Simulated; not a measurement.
Energy profile

The step: SiNH₄Cl ([NH2][SiH2][Cl]) + CH₄ → CH₇NSi ([CH3][SiH2][NH2]) + HCl; bonds formed: Si1–C7, Cl2–H6; bonds broken: Si1–Cl2, H6–C7 (atoms numbered as in the saddle structure below).

```tsv
atom	x (Å)	y (Å)	z (Å)
Si1	-0.7450	0.0631	0.3360
Cl2	0.5705	-2.2613	0.1238
H3	-1.8288	-0.8272	-0.0981
H4	-1.2225	1.4707	0.1960
N5	-0.0502	0.0773	1.8645
H6	0.5199	-0.7397	-0.7267
C7	0.4829	0.3516	-1.3641
H8	0.4369	-0.7181	2.2401
H9	0.0228	0.9266	2.3981
H10	1.0117	1.2191	-0.9737
H11	1.1751	-0.1941	-2.0171
H12	-0.3732	0.6320	-1.9787
```

Electronic energies by CCSD(T) at an estimated basis limit (MP2 extrapolated from triple and quadruple zeta, plus CCSD(T) − MP2 in triple zeta), on PBE0-D4/def2-TZVP structures; CH8ClNSi, singlet; no counterpoise correction. Program: an electronic-structure code. Basis: def2-TZVPP and def2-QZVPP. Cores are frozen in the correlated methods. Extrapolation: Hartree–Fock as exp(−7.88 √X), correlation as X^−2.97.

Q: Give the profile in eV, counted from the separated reactants. (An estimate is asked for; the value comes from the calculation.)

A: Computed:
```json
{"point": "separated: SiNH4Cl (linked as [NH2][SiH2][Cl]; Si1, Cl2, H3, H4, N5, H8, H9; singlet) + CH4 (H6, C7, H10, H11, H12; singlet)", "eV": "0.000"}
{"point": "start structure", "eV": "-0.068"}
{"point": "saddle", "eV": "2.565"}
{"point": "end structure", "eV": "1.096"}
{"point": "separated: CH7NSi (linked as [CH3][SiH2][NH2]; Si1, H3, H4, N5, C7, H8, H9, H10, H11, H12; singlet) + HCl (Cl2, H6; singlet)", "eV": "1.215"}
```

T1 diagnostic: at most 0.011.

For scale, one of the runs: CCSD(T)/def2-TZVPP, 258 basis functions, launched by `dft run in.yaml --threads 4 --pin off --events-out ev --progress --plain --max-ram 9574MiB`. Hardware: 4 CPU threads of an Arm Neoverse V2, shared host. Wall time 100 s; peak host memory 5.7 GiB.
